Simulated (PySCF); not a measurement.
# Tl(CH3)3 relaxed at several levels

Computed with PySCF 2.14.0, def2-SVP on the ligands, density fitting, scalar-relativistic core potentials, no spin-orbit coupling, vacuum. Each row is relaxed at its own level from the same template. Distances are means of the shortest metal–ligand contacts, charges and spins Mulliken's; removal energies are rigid, with the ligand's formal charge and no counterpoise, so too large; for an anion taken off a cation in vacuum most of it is the attraction of opposite charges, and multiply charged cations can part far more cheaply with an electron moved from ligand to metal.

```tsv
level	basis on the metal	point group	M–CH3 (Å)	charge on M (e)	dipole (D)	HOMO–LUMO gap (eV)	removal of one CH3 (eV)	unstable modes (below −25 cm⁻¹)
r2SCAN	def2-SVP with ECP60	C3v	2.247	0.46	0.07	4.55	10.10	not given
```

**Question.** What does the calculation give for PBE, def2-SVP with ECP60?

**Answer.** point group: C3v, M–CH3 (Å): 2.261, charge on M (e): 0.38, dipole (D): 0.07, HOMO–LUMO gap (eV): 4.04, removal of one CH3 (eV): 10.02, unstable modes (below −25 cm⁻¹): 3.
```xyz
13

Tl    0.0000    0.0000   -0.6223
C     2.2608    0.0000   -0.6382
H     2.5979    0.0000   -1.6938
H     2.6451    0.9078   -0.1363
H     2.6451   -0.9077   -0.1363
C    -1.1304    1.9579   -0.6382
H    -1.2990    2.2498   -1.6938
H    -2.1087    1.8368   -0.1363
H    -0.5364    2.7446   -0.1363
C    -1.1304   -1.9580   -0.6382
H    -1.2989   -2.2499   -1.6938
H    -0.5363   -2.7446   -0.1363
H    -2.1087   -1.8368   -0.1363
```

Members with unstable modes aren't minima as they stand: saddle points kept by symmetry or, where the modes are soft, flat surfaces and noise. One start shape was tried for each, so a minimum needn't be the lowest isomer.

Cost: 7 timed runs behind this (inputs of 13 atoms) took 1.6 s to 1.8 min of wall time each (median 48 s), on 2 threads of Arm Neoverse V1. The hosts were shared, so the times are rough.
